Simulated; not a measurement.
Spin states of SiH(Me)3, started from a rough parent molecule geometry. Each multiplicity (1, 3) was relaxed separately from this start (or a copy with other small noise):

```xyz
14

Si     0.0643     0.2149     0.4824
C     -0.9091     1.3654    -0.6636
C      1.7748    -0.0981    -0.2838
C     -0.9051    -1.4414     0.6386
H      0.1881     0.8611     1.7836
H     -1.0773     0.9712    -1.6677
H     -1.8923     1.6192    -0.2525
H     -0.4143     2.3415    -0.8184
H      2.3611    -0.7775     0.3342
H      1.6839    -0.5965    -1.2758
H      2.3124     0.8039    -0.4323
H     -0.9979    -1.8824    -0.2429
H     -1.8449    -1.2615     1.0964
H     -0.3436    -2.1197     1.3018
```

Charge 0. Energies are electronic, without zero-point terms. Runs at multiplicity 5 are not shown (unconverged, doubtful or too high), so this orders the listed states alone. The multiplicity alone is fixed; the spatial state is the one that the search reached.

Results with PBE0/def2-TZVP (unrestricted):

```csv
state,ΔE (kcal/mol),<S²>,point group,bonding,Hessian
singlet,0.0,0.00,C3v,"same bonds, tetrahedral",minimum
triplet,90.0,2.01,Cs,"complex of C2H7Si + CH3 (closest contact H···H 3.1 Å), C[SiH]C.[CH3]",very flat minimum (lowest mode 12 cm⁻¹; its symmetry is not resolved)
```

- singlet: distances Si1–C2 1.875 Å, Si1–C3 1.875 Å, Si1–C4 1.875 Å, Si1–H5 1.495 Å; angles at Si1 108, 108, 108, 110, 110, 110°.
- triplet: distances Si1–C3 1.877 Å, Si1–C4 1.877 Å, Si1–H5 1.495 Å; angles at Si1 110, 110, 112°.

triplet: Which piece holds the spin is not read from the run.
triplet: Distances between the pieces and their soft modes are only loosely converged.
